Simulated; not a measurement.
Species: Mt. Configuration: [Rn] 5f14 6d6.5 7s2 7p0.5 (fractional occupations, a model configuration).

Method: scalar-relativistic Kohn-Sham, PBE, spin-polarised, spherical densities, point nucleus; open shells are filled with parallel spins first (spin-orbit coupling, left out, can overturn this in heavy ions); computed with a radial shooting solver on a logarithmic mesh with Libxc functionals.

Energy parts (eV):
total: -1189198.69
kinetic: 1561070.78
electron-nucleus: -3159116.17
Hartree: 426513.18
exchange-correlation: -17666.49

Orbitals (lengths in bohr, moments of r in powers of bohr; r(90%) holds 90 % of the orbital's charge):
| orbital | occ. | eigenvalue (eV) | r(90%) |
|---|---|---|---|
| 1s down | 1 | -179641.7 | 0.0195 |
| 1s up | 1 | -179641.7 | 0.0195 |
| 2s up | 1 | -36088.36 | 0.0681 |
| 2s down | 1 | -36088.26 | 0.0681 |
| 2p up | 3 | -27449.92 | 0.0709 |
| 2p down | 3 | -27449.82 | 0.0709 |
| 3s up | 1 | -9588.798 | 0.166 |
| 3s down | 1 | -9588.760 | 0.166 |
| 3p up | 3 | -7279.302 | 0.182 |
| 3p down | 3 | -7279.265 | 0.182 |
| 3d up | 5 | -5832.365 | 0.173 |
| 3d down | 5 | -5832.294 | 0.173 |
| 4s up | 1 | -2692.085 | 0.343 |
| 4s down | 1 | -2692.001 | 0.343 |
| 4p up | 3 | -1945.935 | 0.386 |
| 4p down | 3 | -1945.862 | 0.386 |
| 4d up | 5 | -1394.879 | 0.408 |
| 4d down | 5 | -1394.790 | 0.408 |
| 4f up | 7 | -871.4351 | 0.402 |
| 4f down | 7 | -871.3504 | 0.402 |
| 5s up | 1 | -675.8832 | 0.671 |
| 5s down | 1 | -675.6803 | 0.671 |
| 5p up | 3 | -430.5609 | 0.780 |
| 5p down | 3 | -430.3866 | 0.780 |
| 5d up | 5 | -232.9600 | 0.902 |
| 5d down | 5 | -232.7912 | 0.901 |
| 6s up | 1 | -115.3122 | 1.41 |
| 6s down | 1 | -114.5059 | 1.40 |
| 6p up | 3 | -53.0136 | 1.81 |
| 5f up | 7 | -51.8788 | 1.18 |
| 5f down | 7 | -51.4999 | 1.18 |
| 6p down | 3 | -51.4499 | 1.79 |
| 7s up | 1 | -9.9806 | 3.79 |
| 7s down | 1 | -8.3344 | 3.94 |
| 6d up | 5 | -8.1705 | 2.95 |
| 6d down | 1.5 | -6.1698 | 3.06 |
| 7p up | 0.5 | -1.9239 | 6.98 |

The highest occupied level is 7p up at -1.924 eV. Summed over all electrons, <r^2> = 88.80 bohr^2, which gives a Langevin (diamagnetic) susceptibility term of -70.3 x 10^-6 cm^3/mol.

Cost: the run behind this needed 0.56 s of wall time on one thread (processor not recorded).
